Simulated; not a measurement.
Reaction (formal exchange of groups at the Si–Cl bond): `B[SiH](C)Cl` + SiH₄ → `B[SiH](C)[SiH3]` + HCl

Gas-phase electronic energies from the program, PBE0-D4/def2-TZVP geometries. CBS: MP2 limit from def2 TZ/QZ plus the TZ coupled-cluster correction, frozen cores. This one scheme is used for every species. Functionals use def2-TZVPP.

`B[SiH](C)Cl`:

```xyz
10

B    -1.489   -1.091    0.227
Si   -0.319    0.527    0.123
C     1.520    0.273   -0.014
Cl   -1.063    1.167   -1.721
H    -2.589   -1.032    0.689
H    -1.149   -2.112   -0.294
H    -0.609    1.610    1.099
H     1.751   -0.476   -0.774
H     2.024    1.206   -0.277
H     1.923   -0.073    0.943
```

SiH₄:

Cartesian coordinates in Å:
```
Si 0.000 0.000 0.000
H 0.477 1.244 -0.654
H -1.484 -0.006 0.028
H 0.521 -0.060 1.389
H 0.486 -1.178 -0.762
```

`B[SiH](C)[SiH3]`:

```xyz
13

B    -0.531   -1.700   -1.008
Si   -0.576    0.164   -0.324
C     0.560    1.407   -1.163
Si    0.152   -0.192    1.893
H    -1.428   -2.458   -0.780
H     0.439   -2.141   -1.556
H    -1.958    0.715   -0.206
H     0.576    2.355   -0.621
H     0.227    1.606   -2.184
H     1.581    1.021   -1.210
H    -0.772   -1.094    2.631
H     1.514   -0.795    1.915
H     0.216    1.111    2.612
```

HCl:

Cartesian coordinates in Å:
```
Cl -0.463 -0.304 0.320
H 0.463 0.304 -0.320
```

```json
{"species": "`B[SiH](C)Cl`", "r2SCANh-D4 energy (Eh)": "-816.22109"}
{"species": "SiH₄", "r2SCANh-D4 energy (Eh)": "-291.85342"}
{"species": "`B[SiH](C)[SiH3]`", "r2SCANh-D4 energy (Eh)": "-647.25546"}
{"species": "HCl", "r2SCANh-D4 energy (Eh)": "-460.78460"}
```

Work out ΔE.

ΔE = (-647.25546) + (-460.78460) − (-816.22109) − (-291.85342) = 0.03445 Eh = +90.4 kJ/mol. CCSD(T)/CBS gives +94.1 kJ/mol.

Largest T1 diagnostic among the species: 0.013.

From BLYP to BHLYP (50 % exact exchange), in def2-TZVPP and without D4, ΔE moves by +13.1 kJ/mol. Leaving LDA and LC-ωPBE aside and taking each functional with its dispersion term where it has one, the values, not all of them listed here, spread over 26.3 kJ/mol, from PBE-D4 to BHLYP-D4. LDA lies −3.4 kJ/mol from PBE without D4. In def2-TZVPP, CCSD(T) changes the Hartree–Fock value by −28.2 kJ/mol (the triples alone add −3.1 kJ/mol) and MP2 changes it by −18.7 kJ/mol.

Wall times of runs on species here (2 to 13 atoms): PBE-D4/def2-TZVPP single point (4 runs), 0.25 to 3.5 s each; PBE0-D4/def2-TZVPP single point (4 runs), 0.2 to 4.1 s each; LC-wPBE/def2-TZVPP single point (2 runs), 2.9 to 3.6 s each; r2SCANh-D4/def2-TZVPP single point (4 runs), 0.6 to 7.5 s each; CCSD(T)/def2-TZVPP single point (4 runs), 0.25 s to 1.9 min each; PBE0-D4/def2-TZVP vibrational analysis (4 runs), 1.5 s to 2.7 min each. They ran on 2 to 4 threads of Arm Neoverse V1 or Arm Neoverse V2 (where recorded). Some hosts were shared, so the times are rough. The program was a development build.
